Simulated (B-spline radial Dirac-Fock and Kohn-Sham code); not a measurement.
**Compton profile of Ds⁹¹⁺**

System: the Ds⁹¹⁺ ion, [Ar] 3d1 (predicted ground configuration).

Method: the impulse approximation on Dirac-Fock densities. Computed with a radial atomic solver. pz is in atomic units of momentum; subshell profiles are per electron, for a selection of subshells; open shells are spread over both j values by their weights.

| pz | J total | J 2p1/2 | J 3p1/2 | J 3p3/2 | J 3d5/2 |
| --- | --- | --- | --- | --- | --- |
| 0 | 0.3765 | 0.00915 | 0.0238 | 0.0277 | 0.0185 |
| 1.1 | 0.3755 | 0.00915 | 0.0238 | 0.0277 | 0.0185 |
| 1.5 | 0.3747 | 0.00915 | 0.0238 | 0.0277 | 0.0185 |
| 2.1 | 0.3731 | 0.00915 | 0.0238 | 0.0277 | 0.0185 |
| 3 | 0.3695 | 0.00915 | 0.0238 | 0.0277 | 0.0185 |
| 4.2 | 0.3628 | 0.00915 | 0.0237 | 0.0275 | 0.0185 |
| 5.9 | 0.3492 | 0.00914 | 0.0235 | 0.0270 | 0.0185 |
| 8.3 | 0.3226 | 0.00913 | 0.0225 | 0.0251 | 0.0184 |
| 12 | 0.2694 | 0.00906 | 0.0195 | 0.0199 | 0.0178 |
| 16 | 0.2089 | 0.00891 | 0.0146 | 0.0128 | 0.0161 |
| 23 | 0.1311 | 0.00835 | 0.00638 | 0.00406 | 0.0110 |
| 32 | 0.08298 | 0.00713 | 0.00168 | 0.00154 | 0.00493 |
| 46 | 0.04621 | 0.00482 | 0.000906 | 0.00134 | 0.00107 |
| 64 | 0.02247 | 0.00254 | 0.000727 | 0.000621 | 0.000154 |

J(0) = 0.3765. The 3p3/2 subshell gives the largest part, 29 %.

Mean momentum ⟨p⟩ by subshell (a.u.): 1s1/2 167, 2s1/2 59.4, 2p1/2 75.5, 2p3/2 51.8, 3s1/2 29.6, 3p1/2 34.8, 3p3/2 28.0, 3d3/2 33.2, 3d5/2 31.5.
